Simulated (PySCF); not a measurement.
A survey of 19F NMR shifts

[PySCF 2.14: GIAO PBE0/pcSseg-1 shieldings; coordinates at the GFN2-xTB level; no solvent; one computed conformer; equivalent nuclei averaged; no relativistic terms]

Shieldings were converted by a linear fit to measured shifts: 19F: δ = 146.13 − 0.903σ +14.6 on sp3 carbon (rms 6.0 ppm, 223 shifts, 7.0 ppm with the 5 outliers that the fit left out vs CFCl3, solution or neat liquid). A few per cent of atoms miss by over 2 rms, more outside the fitted compound classes.

Question: Give the 19F shifts of `C=C1[SiH2][C@@H](Cl)[C@H]1F`, `C#C[Si@@H]1[C@H](C=O)[C@@H]1F`.

Answer: 
```csv
compound,environment,δ (ppm)
C=C1[SiH2][C@@H](Cl)[C@H]1F,fluorine on an sp3 carbon,-158.1
C#C[Si@@H]1[C@H](C=O)[C@@H]1F,fluorine on an sp3 carbon,-232.5
```

Question: Match the shifts -63.4, -89.6, -115.0, -189.2, -203.6, -221.8 ppm to `C[SiH2][C@H](F)C#C[SiH2]S[SiH3]`, `C#C[SiH2]/C(F)=C\C=O`, `C=C(F)C(=C)C#CC1CC1`, `FC[C@]1(Cl)C=C[SiH2]1`, `CC#CC1=CC=C[C@]1(C)F`, `CC#CC(F)(F)[SiH2][SiH2]N`.

Answer: -63.4: C#C[SiH2]/C(F)=C\C=O (vinylic fluorine); -89.6: CC#CC(F)(F)[SiH2][SiH2]N (fluorine of a CF2 group); -115.0: C=C(F)C(=C)C#CC1CC1 (vinylic fluorine); -189.2: CC#CC1=CC=C[C@]1(C)F (fluorine on an sp3 carbon); -203.6: FC[C@]1(Cl)C=C[SiH2]1 (fluorine on an sp3 carbon); -221.8: C[SiH2][C@H](F)C#C[SiH2]S[SiH3] (fluorine on an sp3 carbon).

Timing: 8 timed runs behind this (PBE0/pcSseg-1 NMR shielding; inputs of 13 to 20 atoms) took 35 to 81 s of wall time each (median 41 s), on one thread of various Arm Neoverse processors. The hosts were shared, so the times are rough.
